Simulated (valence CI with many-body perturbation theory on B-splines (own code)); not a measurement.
Cm⁹¹⁺: calculated level list

Computed by configuration interaction combined with many-body perturbation theory (CI+MBPT): three valence electrons over a frozen Dirac-Fock core [He], radial functions for each j: 11 s, 11 p, 9 d, 7 f, 5 g, 2 h, 1 i, with the one-electron correlation potential Σ1, the two-electron term Σ2, the three-electron term Σ3, Breit, model QED; selected CI, second order for the rest (own B-spline code, finite nucleus).

The last digits are not significant, and no measured levels were compared; by estimate large intervals hold to a few tenths of a per cent, small ones and those within an open d or f shell to about a per cent.

Levels 46 to 90 of 126, with energies above the lowest level, (2s^2 2p1/2) J=1/2. "Leading %" is the weight of the configuration and term that name the level; weights of strongly mixed levels are sums over their largest components and can fall short. In the jj column 3d3/2^4 stands for four electrons in 3d with j = 3/2.

| No. | Configuration | Term | J | E (Ry) | Leading % | g | Second component | Leading jj |
| --- | --- | --- | --- | --- | --- | --- | --- | --- |
| 46 | 2s2p3s | ²P° | 1/2 | 1884.9 | 89 | 0.816 | 11 % 2s2p3s ⁴P° | 2s 2p3/2 3s (100 %) |
| 47 | 2s2p3p | ²D | 5/2 | 1885.4 | 44 | 1.271 | 38 % 2s2p3p ⁴D | 2s 2p3/2 3p1/2 (100 %) |
| 48 | 2s2p3p | ⁴P | 3/2 | 1885.6 | 45 | 1.590 | 27 % 2s2p3p ⁴S | 2s 2p3/2 3p1/2 (100 %) |
| 49 | 2s2p3s | ²P° | 3/2 | 1885.9 | 82 | 1.353 | 17 % 2s2p3s ⁴P° | 2s 2p3/2 3s (100 %) |
| 50 | 2s2p3p | ²P | 1/2 | 1894.9 | 46 | 1.257 | 22 % 2s2p3p ²S | 2s 2p3/2 3p1/2 (99 %) |
| 51 | 2s2p3p | ²D | 3/2 | 1895.0 | 60 | 0.946 | 20 % 2s2p3p ²P | 2s 2p3/2 3p1/2 (99 %) |
| 52 | 2p²3s | ⁴P | 3/2 | 1907.7 | 88 | 1.626 | 9 % 2p²3s ²P | 2p1/2 2p3/2 3s (100 %) |
| 53 | 2p²3s | ²P | 1/2 | 1908.8 | 66 | 1.269 | 33 % 2p²3s ⁴P | 2p1/2 2p3/2 3s (99 %) |
| 54 | 2p²3s | ²D | 5/2 | 1908.8 | 66 | 1.272 | 34 % 2p²3s ⁴P | 2p1/2 2p3/2 3s (100 %) |
| 55 | 2p²3s | ²D | 3/2 | 1909.7 | 64 | 0.915 | 35 % 2p²3s ²P | 2p1/2 2p3/2 3s (100 %) |
| 56 | 2p²3p | ⁴P° | 1/2 | 1914.8 | 50 | 1.712 | 28 % 2p²3p ⁴D° | 2p1/2 2p3/2 3p1/2 (100 %) |
| 57 | 2p²3p | ⁴D° | 3/2 | 1915.1 | 53 | 1.094 | 23 % 2p²3p ²D° | 2p1/2 2p3/2 3p1/2 (100 %) |
| 58 | 2p²3p | ²F° | 5/2 | 1915.8 | 51 | 1.005 | 30 % 2p²3p ²D° | 2p1/2 2p3/2 3p1/2 (100 %) |
| 59 | 2p²3p | ²P° | 3/2 | 1921.9 | 44 | 1.270 | 23 % 2p²3p ²D° | 2p1/2 2p3/2 3p1/2 (99 %) |
| 60 | 2s²4s | ²S | 1/2 | 1985.2 | 98 | 1.979 |  | 2s^2 4s (98 %) |
| 61 | 2s²4p | ²P° | 1/2 | 1989.2 | 98 | 0.644 |  | 2s^2 4p1/2 (98 %) |
| 62 | 2s2p3p | ⁴D | 7/2 | 1992.9 | 100 | 1.377 |  | 2s 2p3/2 3p3/2 (100 %) |
| 63 | 2s2p3p | ²P | 3/2 | 1994.1 | 55 | 1.447 | 32 % 2s2p3p ⁴S | 2s 2p3/2 3p3/2 (100 %) |
| 64 | 2s2p3p | ⁴P | 5/2 | 1996.1 | 53 | 1.366 | 42 % 2s2p3p ²D | 2s 2p3/2 3p3/2 (100 %) |
| 65 | 2s2p3p | ²S | 1/2 | 1996.7 | 47 | 1.300 | 39 % 2s2p3p ²P | 2s 2p3/2 3p3/2 (100 %) |
| 66 | 2s2p3d | ⁴D° | 5/2 | 2000.1 | 43 | 1.189 | 23 % 2s2p3d ²D° | 2s 2p3/2 3d3/2 (100 %) |
| 67 | 2s2p3d | ⁴D° | 3/2 | 2000.8 | 43 | 1.280 | 39 % 2s2p3d ⁴P° | 2s 2p3/2 3d3/2 (100 %) |
| 68 | 2s2p3d | ²F° | 7/2 | 2000.8 | 48 | 1.158 | 43 % 2s2p3d ⁴F° | 2s 2p3/2 3d3/2 (99 %) |
| 69 | 2s2p3d | ⁴P° | 1/2 | 2001.6 | 81 | 2.071 | 16 % 2s2p3d ⁴D° | 2s 2p3/2 3d3/2 (100 %) |
| 70 | 2s2p3p | ²D | 5/2 | 2003.3 | 70 | 1.240 | 17 % 2s2p3p ⁴D | 2s 2p3/2 3p3/2 (100 %) |
| 71 | 2s2p3p | ²P | 3/2 | 2005.4 | 56 | 1.210 | 29 % 2s2p3p ²D | 2s 2p3/2 3p3/2 (100 %) |
| 72 | 2s2p3p | ²S | 1/2 | 2005.9 | 58 | 1.703 | 20 % 2s2p3p ²P | 2s 2p3/2 3p3/2 (99 %) |
| 73 | 2s2p4s | ⁴P° | 1/2 | 2006.3 | 77 | 2.196 | 21 % 2s2p4s ²P° | 2s 2p1/2 4s (99 %) |
| 74 | 2s2p4s | ⁴P° | 3/2 | 2009.0 | 55 | 1.473 | 42 % 2s2p4s ²P° | 2s 2p1/2 4s (97 %) |
| 75 | 2s2p4p | ⁴D | 1/2 | 2009.7 | 67 | 0.359 | 21 % 2s2p4p ²P | 2s 2p1/2 4p1/2 (100 %) |
| 76 | 2s2p4s | ²P° | 1/2 | 2009.9 | 86 | 0.774 | 11 % 2s2p4s ⁴P° | 2s 2p1/2 4s (97 %) |
| 77 | 2s2p3d | ²D° | 3/2 | 2009.9 | 60 | 0.899 | 13 % 2s2p3d ⁴F° | 2s 2p3/2 3d3/2 (96 %) |
| 78 | 2s2p3d | ²F° | 5/2 | 2010.0 | 68 | 0.906 | 16 % 2s2p3d ⁴F° | 2s 2p3/2 3d3/2 (100 %) |
| 79 | 2s2p3d | ²P° | 1/2 | 2011.3 | 71 | 0.604 | 22 % 2s2p3d ⁴D° | 2s 2p3/2 3d3/2 (97 %) |
| 80 | 2s2p4p | ⁴D | 3/2 | 2012.5 | 38 | 1.047 | 36 % 2s2p4p ²D | 2s 2p1/2 4p1/2 (100 %) |
| 81 | 2s2p4p | ⁴P | 1/2 | 2014.0 | 41 | 1.735 | 30 % 2s2p4p ²S | 2s 2p1/2 4p1/2 (99 %) |
| 82 | 2s2p3d | ⁴F° | 9/2 | 2024.3 | 100 | 1.288 |  | 2s 2p3/2 3d5/2 (100 %) |
| 83 | 2p²3p | ⁴D° | 5/2 | 2024.9 | 50 | 1.380 | 33 % 2p²3p ⁴P° | 2p1/2 2p3/2 3p3/2 (96 %) |
| 84 | 2p²3p | ²P° | 1/2 | 2025.3 | 38 | 1.518 | 29 % 2p²3p ⁴P° | 2p1/2 2p3/2 3p3/2 (97 %) |
| 85 | 2p²3p | ²D° | 3/2 | 2025.4 | 47 | 1.081 | 16 % 2p²3p ²P° | 2p1/2 2p3/2 3p3/2 (89 %) |
| 86 | 2p²3p | ²F° | 7/2 | 2025.5 | 56 | 1.192 | 29 % 2p²3p ⁴D° | 2p1/2 2p3/2 3p3/2 (85 %) |
| 87 | 2s2p3d | ²D° | 5/2 | 2026.8 | 38 | 1.280 | 28 % 2s2p3d ⁴P° | 2s 2p3/2 3d5/2 (87 %) |
| 88 | 2s2p3d | ⁴D° | 7/2 | 2027.6 | 53 | 1.262 | 29 % 2s2p3d ²F° | 2s 2p3/2 3d5/2 (86 %) |
| 89 | 2p²3p | ⁴S° | 3/2 | 2028.3 | 19 | 1.278 | 16 % 2p²3p ²P° | 2p1/2 2p3/2 3p3/2 (66 %) |
| 90 | 2s2p3d | ²D° | 3/2 | 2028.9 | 21 | 1.290 | 19 % 2s2p3d ²P° | 2s 2p3/2 3d5/2 (55 %) |

The run behind this took 2.6 min of wall time on one thread of Arm Neoverse V1. The host was shared with other jobs, which can slow a run.
